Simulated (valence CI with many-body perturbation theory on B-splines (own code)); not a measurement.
The numbers below are computed, except where a source is named.
Level structure of Th⁵⁹⁺

Level of theory: valence CI with perturbative core correlation (CI+MBPT): three valence electrons over a frozen Dirac-Fock core [Ar] 3d10, a basis of 9 s, 9 p, 8 d, 6 f, 3 g, 1 h functions for each j, with the one-electron correlation potential Σ1 (screened to all orders), the two-electron term Σ2, the three-electron term Σ3, Breit, model QED; selected single and double excitations, second order for the rest, scaled by the run's own slope (own B-spline code, finite nucleus).

The last digits are not significant, and no measured levels were compared; by estimate large intervals hold to a few tenths of a per cent, small ones and those within an open d or f shell to about a per cent.

Levels 1 to 43 of 43, with energies above the lowest level, (4s^2 4p1/2) J=1/2. "Leading %" is the weight of the configuration and term that name the level; weights of strongly mixed levels are sums over their largest components and can fall short, so below about 35 % the name and the second component can differ from the true leading terms, or belong to a minority configuration. In the jj column 3d3/2^4 stands for four electrons in 3d with j = 3/2.

| No. | Configuration | Term | J | E (eV) | Leading % | Leading jj | g |
| --- | --- | --- | --- | --- | --- | --- | --- |
| 1 | 4s2 4p | 2P° | 1/2 | 0.00 | 100 | 4s^2 4p1/2 (100 %) | 0.654 |
| 2 | 4s 4p2 | 4P | 1/2 | 141.31 | 51 | 4s 4p1/2^2 (99 %) | 2.087 |
| 3 | 4s2 4p | 2P° | 3/2 | 280.47 | 99 | 4s^2 4p3/2 (99 %) | 1.326 |
| 4 | 4s 4p2 | 4P | 3/2 | 402.99 | 89 | 4s 4p1/2 4p3/2 (100 %) | 1.634 |
| 5 | 4s 4p2 | 2D | 5/2 | 414.59 | 63 | 4s 4p1/2 4p3/2 (99 %) | 1.338 |
| 6 | 4s 4p2 | 2D | 3/2 | 430.10 | 58 | 4s 4p1/2 4p3/2 (95 %) | 1.002 |
| 7 | 4s 4p2 | 2P | 1/2 | 432.52 | 69 | 4s 4p1/2 4p3/2 (99 %) | 1.279 |
| 8 | 4s2 4d | 2D | 3/2 | 501.06 | 95 | 4s^2 4d3/2 (95 %) | 0.804 |
| 9 | 4s2 4d | 2D | 5/2 | 556.69 | 98 | 4s^2 4d5/2 (98 %) | 1.198 |
| 10 | 4p3 | 2P° | 3/2 | 570.56 | 46 | 4p1/2^2 4p3/2 (94 %) | 1.315 |
| 11 | 4s 4p 4d | 4F° | 3/2 | 612.65 | 77 | 4s 4p1/2 4d3/2 (99 %) | 0.508 |
| 12 | 4s 4p 4d | 4F° | 5/2 | 623.48 | 42 | 4s 4p1/2 4d3/2 (98 %) | 1.023 |
| 13 | 4s 4p 4d | 4D° | 1/2 | 640.66 | 56 | 4s 4p1/2 4d3/2 (99 %) | 0.413 |
| 14 | 4s 4p 4d | 4D° | 3/2 | 643.57 | 32 | 4s 4p1/2 4d3/2 (95 %) | 1.262 |
| 15 | 4s 4p 4d | 4P° | 5/2 | 681.24 | 39 | 4s 4p1/2 4d5/2 (99 %) | 1.361 |
| 16 | 4s 4p 4d | 4F° | 7/2 | 689.75 | 40 | 4s 4p1/2 4d5/2 (98 %) | 1.237 |
| 17 | 4s 4p2 | 4P | 5/2 | 690.44 | 62 | 4s 4p3/2^2 (99 %) | 1.440 |
| 18 | 4s 4p 4d | 2F° | 5/2 | 697.64 | 52 | 4s 4p1/2 4d5/2 (98 %) | 1.033 |
| 19 | 4s 4p 4d | 2P° | 3/2 | 699.87 | 38 | 4s 4p1/2 4d5/2 (94 %) | 1.110 |
| 20 | 4s 4p2 | 2S | 1/2 | 712.56 | 68 | 4s 4p3/2^2 (99 %) | 1.942 |
| 21 | 4s 4p2 | 2P | 3/2 | 716.80 | 60 | 4s 4p3/2^2 (99 %) | 1.195 |
| 22 | 4p2 4d | 2D | 3/2 | 775.72 | 42 | 4p1/2^2 4d3/2 (99 %) | 0.780 |
| 23 | 4s2 4f | 2F° | 5/2 | 782.58 | 98 | 4s^2 4f5/2 (98 %) | 0.851 |
| 24 | 4s2 4f | 2F° | 7/2 | 800.80 | 98 | 4s^2 4f7/2 (98 %) | 1.138 |
| 25 | 4p2 4d | 2D | 5/2 | 842.10 | 34 | 4p1/2^2 4d5/2 (97 %) | 1.190 |
| 26 | 4p3 | 4S° | 3/2 | 846.01 | 53 | 4p1/2 4p3/2^2 (97 %) | 1.441 |
| 27 | 4p3 | 2D° | 5/2 | 847.67 | 92 | 4p1/2 4p3/2^2 (92 %) | 1.180 |
| 28 | 4p3 | 2P° | 1/2 | 858.02 | 94 | 4p1/2 4p3/2^2 (94 %) | 0.657 |
| 29 | 4s 4p 4d | 4D° | 3/2 | 904.33 | 44 | 4s 4p3/2 4d3/2 (99 %) | 1.291 |
| 30 | 4s 4p 4d | 4P° | 1/2 | 904.52 | 84 | 4s 4p3/2 4d3/2 (99 %) | 2.250 |
| 31 | 4s 4p 4d | 4D° | 5/2 | 904.80 | 46 | 4s 4p3/2 4d3/2 (95 %) | 1.237 |
| 32 | 4s 4p 4f | 4G | 5/2 | 906.45 | 65 | 4s 4p1/2 4f5/2 (99 %) | 0.711 |
| 33 | 4s 4p 4d | 4F° | 7/2 | 910.05 | 42 | 4s 4p3/2 4d3/2 (94 %) | 1.231 |
| 34 | 4s 4p 4f | 4G | 7/2 | 915.10 | 41 | 4s 4p1/2 4f5/2 (96 %) | 0.999 |
| 35 | 4s 4p 4f | 2D | 5/2 | 921.07 | 27 | 4s 4p1/2 4f5/2 (97 %) | 1.057 |
| 36 | 4s 4p 4f | 4F | 3/2 | 921.86 | 50 | 4s 4p1/2 4f5/2 (98 %) | 0.642 |
| 37 | 4s 4p 4d | 2D° | 3/2 | 925.54 | 61 | 4s 4p3/2 4d3/2 (92 %) | 0.979 |
| 38 | 4s 4p 4f | 4D | 7/2 | 926.38 | 38 | 4s 4p1/2 4f7/2 (98 %) | 1.218 |
| 39 | 4s 4p 4d | 2F° | 5/2 | 933.69 | 65 | 4s 4p3/2 4d3/2 (96 %) | 0.951 |
| 40 | 4s 4p 4d | 2P° | 1/2 | 934.10 | 70 | 4s 4p3/2 4d3/2 (95 %) | 0.583 |
| 41 | 4s 4p 4f | 2G | 9/2 | 935.56 | 38 | 4s 4p1/2 4f7/2 (99 %) | 1.185 |
| 42 | 4s 4p 4f | 2G | 7/2 | 938.74 | 44 | 4s 4p1/2 4f7/2 (98 %) | 1.059 |
| 43 | 4s 4p 4f | 2D | 5/2 | 940.56 | 41 | 4s 4p1/2 4f7/2 (94 %) | 1.059 |

The ionisation energy to 4s2 1S_0 of the next ion comes out as 4026.7 eV (NIST: 4025 ± 7 eV (theoretical)). All 43 levels together are meant to be complete up to 940.99 eV.

Cost: the calculation behind this needed 37 s on one thread of Arm Neoverse V1. The host was shared with other jobs, which can slow a run.
